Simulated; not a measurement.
One start relaxed at several levels (unnamed code in def2-TZVP with def2 ECPs; PBE unrestricted, r2SCAN unrestricted, B3LYP (VWN5) unrestricted, PBE0 unrestricted): WF5(OH), multiplicity 1.

```xyz
8

W     -0.1430     0.3049    -0.0767
F     -0.9214     1.8892    -0.3977
F      1.3160     1.1853     0.7030
F      0.7413     0.3986    -1.6874
F     -1.0591     0.2728     1.5715
F     -1.6231    -0.5464    -0.8833
O      0.6279    -1.3195     0.3066
H      1.0613    -2.1849     0.4639
```
Charge 0, spin multiplicity 1.

The start has about Cs symmetry, which a relaxation tends to keep; saddle points are then followed down their imaginary modes, and whether a run stops on one can hang on numerical noise. Bonds are judged by distance (1.2 times the sum of covalent radii, 1.32 for bridging hydrogen, 1.5 where pieces are held stiffly; atoms across a flat four-ring of two O, N, S or halogen bridges, and doubly bridged s-block atoms, are not joined).

```json
[
 {"level": "PBE", "first stationary point": "minimum", "lowering from it (kcal/mol)": "0.0", "final structure": "same bonds, octahedral, trans F/F, F/F, F/O", "point group": "Cs", "F–W bonds (Å)": "1.862 to 1.875", "O–W bonds (Å)": "1.862", "O–H bonds (Å)": "0.969", "lowest mode (cm⁻¹)": "102", "rough cost (core-s, shared machine)": "400"},
 {"level": "r2SCAN", "first stationary point": "minimum", "lowering from it (kcal/mol)": "0.0", "final structure": "same bonds, octahedral, trans F/F, F/F, F/O", "point group": "Cs", "F–W bonds (Å)": "1.847 to 1.860", "O–W bonds (Å)": "1.847", "O–H bonds (Å)": "0.961", "lowest mode (cm⁻¹)": "101", "rough cost (core-s, shared machine)": "700"},
 {"level": "B3LYP (VWN5)", "first stationary point": "saddle of order 2, 98i, 97i cm⁻¹", "lowering from it (kcal/mol)": "0.1", "final structure": "same bonds, octahedral, trans F/F, F/F, F/O", "point group": "Cs", "F–W bonds (Å)": "1.853 to 1.864", "O–W bonds (Å)": "1.844", "O–H bonds (Å)": "0.961", "lowest mode (cm⁻¹)": "88", "rough cost (core-s, shared machine)": "1000"},
 {"level": "PBE0", "first stationary point": "saddle of order 2, 76i, 76i cm⁻¹", "lowering from it (kcal/mol)": "0.1", "final structure": "same bonds, octahedral, trans F/F, F/F, F/O", "point group": "Cs", "F–W bonds (Å)": "1.840 to 1.851", "O–W bonds (Å)": "1.830", "O–H bonds (Å)": "0.958", "lowest mode (cm⁻¹)": "85", "rough cost (core-s, shared machine)": "1000"}
]
```

No other multiplicity that converged ends lower. At the end point <S²> = 0.00. Spin–orbit coupling is left out, which matters for heavy atoms.
